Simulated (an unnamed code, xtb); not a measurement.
Two structures of ClGaHSi2−

Structure a is a singlet given by its coordinates and structure b is a singlet given by its coordinates. Both are isolated ions in the gas phase, relaxed with PBE0-D3(BJ)/def2-SVPD.

a (Å):

```yaml
atoms:
  - { symbol: Cl, position_ang: [3.2000, -1.2154, -1.1083] }
  - { symbol: Ga, position_ang: [1.0415, -0.5828, -0.9847] }
  - { symbol: Si, position_ang: [-0.1908, 1.0032, 0.1448] }
  - { symbol: Si, position_ang: [-1.3052, -0.4048, -1.2904] }
  - { symbol: H, position_ang: [-0.9180, 2.0861, 0.9394] }
```

Close contacts (Å): Cl1–Ga2 2.25, Ga2–Si3 2.30, Ga2–Si4 2.37, Si3–Si4 2.30, Si3–H5 1.53.

b (Å):

| atom | x (Å) | y (Å) | z (Å) |
| --- | --- | --- | --- |
| Cl | -2.2098 | 1.6868 | 0.5055 |
| Ga | 1.6015 | -0.3459 | -0.5023 |
| Si | -0.4435 | 0.6066 | -0.2415 |
| Si | -0.1582 | -0.4679 | -2.1845 |
| H | 3.0296 | -0.6023 | 0.1434 |

Close contacts (Å): Cl1–Si3 2.20, Ga2–Si3 2.27, Ga2–Si4 2.44, Si3–Si4 2.24, Ga2–H5 1.59.

Energies in hartree; the thermal terms are from PBE0-D3(BJ)/def2-SVPD harmonic frequencies (ideal gas, rigid rotor, one conformer each, 400 K, 1 atm) and include the zero-point energy:

```
                                a            b
E, CCSD(T)/def2-SVPD  −2961.269464  −2961.258956
    E, MP2/def2-SVPD  −2961.218443  −2961.209472
  E, MP2/def2-TZVPPD  −2961.905396  −2961.898728
   zero-point energy      0.010061      0.010016
        H(400 K) − E      0.020983      0.020737
        G(400 K) − E     −0.036506     −0.036564
```

Task: Correct the CCSD(T) difference for the basis set by the MP2 change, then work out ΔE, ΔE₀, ΔH and ΔG for a → b in kcal/mol (1 Eh = 627.51 kcal/mol) and the equilibrium ratio [b]/[a].

Result: 1. Differences b − a: CCSD(T) +0.010508, MP2 in the small set +0.008971, MP2 in the large set +0.006668 Eh.
2. ΔE = +0.010508 + (+0.006668 − (+0.008971)) = +0.008205 Eh = +5.15 kcal/mol.
3. ΔE₀ = ΔE + ΔZPE = +0.008205 + (−0.000045) Eh = +5.12 kcal/mol.
4. ΔH = ΔE + (−0.000246) Eh = +4.99 kcal/mol.
5. ΔG = ΔE + (−0.000058) Eh = +5.11 kcal/mol, so ΔS = (ΔH − ΔG)/T = −1.2 J/(mol K).
6. kT = 1.2667 mEh, so K = [b]/[a] = exp(−ΔG/kT) = exp(−6.43) ≈ 0.0016.

Structure a is favoured at this temperature. An error of 1 kcal/mol in ΔG would change K by a factor of 3.5. Mirror images and further conformers aren't counted.

Other levels gave ΔE = +4.9 (PBE0-D3(BJ)/def2-SVPD); +8.0 (HF/def2-SVPD); +5.6 (MP2/def2-SVPD); +6.6 (CCSD(T)/def2-SVPD) kcal/mol. The correlated steps freeze 24 core orbitals; the filled d shell of Ga is correlated, in a basis made for valence electrons. Programs: unnamed code.

Hardware: 12 runs behind this (inputs of 5 atoms), on 2 threads of Arm Neoverse V2. The unnamed code was a development build.
